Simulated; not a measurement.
Harmonic frequencies (cm⁻¹) at PBE0-D4/def2-TZVP from the program: 141, 185, 253, 490, 577, 738, 796, 883, 912, 1093, 1166, 1181, 1242, 1377, 1450, 1659, 2653, 2883, 3019, 3546, 3631.

Each molecule was computed in one conformer, which needn't be the lowest.

Problem. Which molecule is it?
A. `CB(N)Cl`
B. `NCBCl`
C. `CNBCl`
D. `[OH][Ga]([SH])[SiH2]F`

Solution. B.

Wall-clock times of runs on species here: PBE0-D4/def2-TZVP vibrational analysis (4 runs), 91 s to 2.2 min each. They ran on 2 to 4 threads of AMD EPYC 7R13 or Arm Neoverse V2 (where recorded). Some shared hosts; development build.
